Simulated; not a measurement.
# Worked example: C2H5BrMg + C2HF3 → C2H6Mg + C2BrF3

Gas-phase species: C2H5BrMg `C[CH2][Mg][Br]`, singlet; C2HF3 (trifluoroethylene) `FC=C(F)F`, singlet; C2H6Mg `C[CH2][MgH]`, singlet; C2BrF3 (bromotrifluoroethene) `FC(F)=C(F)Br`, singlet. The partners trade Br for H: Mg–Br and C–H bonds give way to Mg–H and C–Br.

Shapes, held fixed at every level: PBE0-D4/def2-TZVP. Programs: an electronic-structure code. The zero-point and thermal change to 298 K, harmonic and unscaled (PBE0-D4/def2-TZVP), is -15.9 kJ/mol.

At CCSD(T)/def2-TZVPP; 1 Eh = 2625.50 kJ/mol:

| species | energy (Eh) |
| --- | --- |
| C2H5BrMg | -2851.664364 |
| C2HF3 | -375.838148 |
| C2H6Mg | -279.453920 |
| C2BrF3 | -2947.938563 |

**Question.** Work out ΔH(298 K) of the reaction at this level.

**Answer.** 
1. Products less reactants: (-279.453920) + (-2947.938563) − [(-2851.664364) + (-375.838148)] = 0.110029 Eh = +288.9 kJ/mol.
2. With the thermal change: +288.9 + (-15.9) = +273.0 kJ/mol.

Other levels give +269.2 (B3LYP-D4/def2-TZVPP) to +310.9 kJ/mol (HF/def2-TZVPP). No measured value is set beside it here. Relativity is left out for Br. Outer-core shells of Br, Mg are correlated, in sets that cover them unevenly.

Time and hardware: 32 timed runs behind this (inputs of 6 to 9 atoms) needed 1.4 s to 1.7 min of wall time each (median 3.3 s), on 2 to 4 threads of various AMD EPYC and Intel Xeon processors (where recorded), plus one NVIDIA H100 GPU for one of the runs. Some hosts and some GPUs were shared, so the times are rough. The program was a development build.
